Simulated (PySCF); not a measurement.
A side-by-side comparison of computed properties.

First species: C8H6N2.
Numbering: `[CH:1]#[C:2][c:3]1[cH:4][n:5][n:6][cH:7][c:8]1[CH:9]=[CH2:10]` (hydrogens: H11 on C1; H12 on C4; H13 on C7; H14 on C9; H15, H16 on C10)

Second species: C8H6N2.
InChI=1S/C8H6N2/c1-10-8-4-2-7(6-9)3-5-8/h2-5H,1H2

Levels: CAM-B3LYP/def2-SVPD for dipole moment, HOMO energy, LUMO energy, HOMO–LUMO gap, static isotropic polarisability and electronic spatial extent ⟨r²⟩ about the centre of nuclear charge; TDDFT CAM-B3LYP/def2-SVPD for lowest singlet excitation; TDA CAM-B3LYP/def2-SVPD for lowest triplet excitation (Tamm–Dancoff); GFN2-xTB for rotational constant A and rotational constant C. Geometries: GFN2-xTB. Each species is one conformer at its optimised geometry, gas phase, non-relativistic unless stated. Electronic properties by PySCF.

The conformers computed, where there is a choice (atom-mapped SMILES and torsion angles):
- `[CH:1]#[C:2][c:3]1[cH:4][n:5][n:6][cH:7][c:8]1[CH:9]=[CH2:10]`: C7–C8–C9–C10 -13°
- `[CH2:1]=[N:2][c:3]1[cH:4][cH:5][c:6]([C:7]#[N:8])[cH:9][cH:10]1`: C1–N2–C3–C4 55°

Values for the first species:

```
Dipole moment                                                     : 4.60 D
HOMO energy                                                       : -8.20 eV
LUMO energy                                                       : -1.28 eV
HOMO–LUMO gap                                                     : 6.92 eV
Lowest singlet excitation                                         : 3.40 eV
Lowest triplet excitation (Tamm–Dancoff)                          : 2.74 eV
Static isotropic polarisability                                   : 108.7 au
Electronic spatial extent ⟨r²⟩ about the centre of nuclear charge : 1385 bohr²
Rotational constant A                                             : 1.662 GHz
Rotational constant C                                             : 0.793 GHz
```

Estimate the same properties for the second species, and the change in each.

```json
{"property": "dipole moment", "first": "4.60 D", "second": "5.51 D", "second less first": "+0.91 D"}
{"property": "HOMO energy", "first": "-8.20 eV", "second": "-8.26 eV", "second less first": "-0.06 eV"}
{"property": "LUMO energy", "first": "-1.28 eV", "second": "-0.88 eV", "second less first": "+0.40 eV"}
{"property": "HOMO–LUMO gap", "first": "6.92 eV", "second": "7.38 eV", "second less first": "+0.46 eV"}
{"property": "lowest singlet excitation", "first": "3.40 eV", "second": "4.19 eV", "second less first": "+0.79 eV"}
{"property": "lowest triplet excitation (Tamm–Dancoff)", "first": "2.74 eV", "second": "3.22 eV", "second less first": "+0.48 eV"}
{"property": "static isotropic polarisability", "first": "108.7 au", "second": "108.9 au", "second less first": "+0.2 au"}
{"property": "electronic spatial extent ⟨r²⟩ about the centre of nuclear charge", "first": "1385 bohr²", "second": "1635 bohr²", "second less first": "+250 bohr²"}
{"property": "rotational constant A", "first": "1.662 GHz", "second": "5.146 GHz", "second less first": "+3.484 GHz"}
{"property": "rotational constant C", "first": "0.793 GHz", "second": "0.653 GHz", "second less first": "-0.140 GHz"}
```

On the first: S1 lies 3.52 eV below the HOMO–LUMO gap; its leading configuration is HOMO→LUMO, weight 0.91. The principal polarisabilities are 58.3, 127.5 and 140.2 au; their mean is the isotropic value.

On the second: S1 lies 3.19 eV below the HOMO–LUMO gap; its leading configuration is HOMO→LUMO, weight 0.67. No computed singlet falls in the visible range (750 to 380 nm, 1.65 to 3.26 eV); S1 lies 0.93 eV above its blue end.

Cost: of two timed runs behind this (TDDFT CAM-B3LYP/def2-SVPD; inputs of 16 atoms), the shorter needed 56 s of wall time and the longer 64 s, on one thread of Arm Neoverse V1 (where recorded). Some hosts were shared with other jobs, which can slow a run.
